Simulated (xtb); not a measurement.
xtb input (GFN2-xTB):

```bash
xtb mol.xyz --gfn 2 --sp --chrg 0 --uhf 1
```
mol.xyz:
```
4

F     -0.74143882     1.58853447    -0.55811765
C     -0.56626138     0.49865564     0.17848557
Cl    -1.87716133    -0.61117148     0.06719502
Br     1.19949315    -0.19710940     0.08028086
```

Output:

```
           -------------------------------------------------
          |                Calculation Setup                |
           -------------------------------------------------

           -------------------------------------------------
          |                 G F N 2 - x T B                 |
           -------------------------------------------------

        Reference                      10.1021/acs.jctc.8b01176
      * Hamiltonian:
        H0-scaling (s, p, d)           1.850000    2.230000    2.230000
        zeta-weighting                 0.500000
      * Dispersion:
        s8                             2.700000
        a1                             0.520000
        a2                             5.000000
        s9                             5.000000
      * Repulsion:
        kExp                           1.500000    1.000000
        rExp                           1.000000
      * Coulomb:
        alpha                          2.000000
        third order                    shell-resolved
        anisotropic                    true
        a3                             3.000000
        a5                             4.000000
        cn-shift                       1.200000
        cn-exp                         4.000000
        max-rad                        5.000000

          ...................................................
          :                      SETUP                      :
          :.................................................:
          :  # basis functions                  28          :
          :  # atomic orbitals                  26          :
          :  # shells                           10          :
          :  # electrons                        25          :
          :  max. iterations                   250          :
          :  Hamiltonian                  GFN2-xTB          :
          :  restarted?                      false          :
          :  GBSA solvation                  false          :
          :  PC potential                    false          :
          :  electronic temp.          300.0000000     K    :
          :  accuracy                    1.0000000          :
          :  -> integral cutoff          0.2500000E+02      :
          :  -> integral neglect         0.1000000E-07      :
          :  -> SCF convergence          0.1000000E-05 Eh   :
          :  -> wf. convergence          0.1000000E-03 e    :
          :  Broyden damping             0.4000000          :
          :  net charge                          0          :
          :  unpaired electrons                  1          :
          ...................................................

 iter      E             dE          RMSdq      gap      omega  full diag
   1    -15.4002110 -0.154002E+02  0.567E+00    3.14       0.0  T
   2    -15.4270608 -0.268498E-01  0.513E+00    3.78       1.0  T
   3    -15.4482907 -0.212299E-01  0.249E+00    3.58       1.0  T
   4    -15.4486435 -0.352803E-03  0.682E-01    3.62       1.0  T
   5    -15.4488962 -0.252773E-03  0.462E-01    3.59       1.0  T
   6    -15.4489872 -0.909789E-04  0.310E-01    3.58       1.0  T
   7    -15.4490962 -0.108971E-03  0.200E-01    3.58       1.0  T
   8    -15.4491630 -0.668330E-04  0.675E-02    3.57       1.0  T
   9    -15.4491701 -0.708063E-05  0.319E-02    3.57       1.6  T
  10    -15.4491711 -0.954596E-06  0.224E-02    3.56       2.2  T
  11    -15.4491717 -0.662463E-06  0.721E-03    3.56       6.9  T
  12    -15.4491717 -0.277152E-07  0.407E-03    3.57      12.3  T
  13    -15.4491718 -0.135144E-07  0.807E-04    3.57      62.0  T
  14    -15.4491718  0.182174E-09  0.793E-04    3.57      63.1  T

   *** convergence criteria satisfied after 14 iterations ***

         #    Occupation            Energy/Eh            Energy/eV
      -------------------------------------------------------------
         1        2.0000           -1.1043559             -30.0511
       ...           ...                  ...                  ...
         7        2.0000           -0.5837819             -15.8855
         8        2.0000           -0.5221327             -14.2080
         9        2.0000           -0.5031902             -13.6925
        10        2.0000           -0.4799883             -13.0611
        11        2.0000           -0.4663419             -12.6898
        12        2.0000           -0.4582898             -12.4707
        13        1.0000           -0.3865388             -10.5183 (HOMO)
        14                         -0.2555241              -6.9532 (LUMO)
        15                         -0.1659798              -4.5165
        16                         -0.0506376              -1.3779
        17                         -0.0363458              -0.9890
        18                         -0.0362367              -0.9861
       ...                                ...                  ...
        26                          0.4113250              11.1927
      -------------------------------------------------------------
                  HL-Gap            0.1310148 Eh            3.5651 eV
             Fermi-level           -0.3717229 Eh          -10.1151 eV

 SCC (total)                   0 d,  0 h,  0 min,  0.003 sec
 SCC setup                      ...        0 min,  0.000 sec (  2.260%)
 Dispersion                     ...        0 min,  0.000 sec (  0.653%)
 classical contributions        ...        0 min,  0.000 sec (  0.555%)
 integral evaluation            ...        0 min,  0.001 sec ( 18.080%)
 iterations                     ...        0 min,  0.002 sec ( 54.018%)
 molecular gradient             ...        0 min,  0.001 sec ( 22.768%)
 printout                       ...        0 min,  0.000 sec (  1.457%)

         :::::::::::::::::::::::::::::::::::::::::::::::::::::
         ::                     SUMMARY                     ::
         :::::::::::::::::::::::::::::::::::::::::::::::::::::
         :: total energy             -15.424495440889 Eh    ::
         :: gradient norm              0.013328703036 Eh/a0 ::
         :: HOMO-LUMO gap              3.565093559189 eV    ::
         ::.................................................::
         :: SCC energy               -15.449171626010 Eh    ::
         :: -> isotropic ES            0.010309453110 Eh    ::
         :: -> anisotropic ES          0.000713431804 Eh    ::
         :: -> anisotropic XC         -0.006355651693 Eh    ::
         :: -> dispersion             -0.002633465971 Eh    ::
         :: repulsion energy           0.024676185121 Eh    ::
         :: add. restraining           0.000000000000 Eh    ::
         :: total charge               0.000000000000 e     ::
         :::::::::::::::::::::::::::::::::::::::::::::::::::::

           -------------------------------------------------
          |                Property Printout                |
           -------------------------------------------------

    * Orbital Energies and Occupations

         #    Occupation            Energy/Eh            Energy/eV
      -------------------------------------------------------------
         1        2.0000           -1.1043559             -30.0511
         2        2.0000           -0.8822151             -24.0063
         3        2.0000           -0.8749266             -23.8080
         4        2.0000           -0.6513447             -17.7240
         5        2.0000           -0.5966425             -16.2355
         6        2.0000           -0.5915720             -16.0975
         7        2.0000           -0.5837819             -15.8855
         8        2.0000           -0.5221327             -14.2080
         9        2.0000           -0.5031902             -13.6925
        10        2.0000           -0.4799883             -13.0611
Note: The following floating-point exceptions are signalling: IEEE_UNDERFLOW_FLAG IEEE_DENORMAL
normal termination of xtb
        11        2.0000           -0.4663419             -12.6898
        12        2.0000           -0.4582898             -12.4707
        13        1.0000           -0.3865388             -10.5183 (HOMO)
        14                         -0.2555241              -6.9532 (LUMO)
        15                         -0.1659798              -4.5165
        16                         -0.0506376              -1.3779
        17                         -0.0363458              -0.9890
        18                         -0.0362367              -0.9861
        19                         -0.0333986              -0.9088
        20                         -0.0159891              -0.4351
        21                         -0.0054026              -0.1470
        22                         -0.0024574              -0.0669
        23                          0.0210073               0.5716
        24                          0.1398554               3.8057
       ...                                ...                  ...
        26                          0.4113250              11.1927
      -------------------------------------------------------------
                  HL-Gap            0.1310148 Eh            3.5651 eV
             Fermi-level           -0.3717229 Eh          -10.1151 eV

     #   Z          covCN         q      C6AA      α(0)
     1   9 F        0.866    -0.140    10.626     3.851
     2   6 C        2.593     0.214    23.498     7.926
     3  17 Cl       1.072    -0.038   100.373    15.328
     4  35 Br       1.125    -0.036   186.017    21.991

 Mol. C6AA /au·bohr⁶  :       1001.153555
 Mol. C8AA /au·bohr⁸  :      45010.718919
 Mol. α(0) /au        :         49.096039

Wiberg/Mayer (AO) data.
largest (>0.10) Wiberg bond orders for each atom

 ---------------------------------------------------------------------------
     #   Z sym  total        # sym  WBO       # sym  WBO       # sym  WBO
 ---------------------------------------------------------------------------
     1   9 F    1.223 --     2 C    1.079
     2   6 C    3.378 --     4 Br   1.161     3 Cl   1.139     1 F    1.079
     3  17 Cl   1.309 --     2 C    1.139     4 Br   0.102
     4  35 Br   1.338 --     2 C    1.161     3 Cl   0.102
 ---------------------------------------------------------------------------

Topologies differ in total number of bonds
Writing topology from bond orders to xtbtopo.mol

molecular dipole:
                 x           y           z       tot (Debye)
 q only:        0.019      -0.160       0.209
   full:       -0.639      -0.200       0.071       1.710
molecular quadrupole (traceless):
                xx          xy          yy          xz          yz          zz
 q only:       -0.066       0.370      -0.711      -0.419       0.777       0.777
  q+dip:       -0.761       2.416      -0.829      -0.429       1.315       1.590
   full:       -0.164       2.347      -0.966      -0.430       1.397       1.129

           -------------------------------------------------
          | TOTAL ENERGY              -15.424495440889 Eh   |
          | GRADIENT NORM               0.013328703036 Eh/α |
          | HOMO-LUMO GAP               3.565093559189 eV   |
           -------------------------------------------------

------------------------------------------------------------------------
------------------------------------------------------------------------
 total:
 SCF:
```
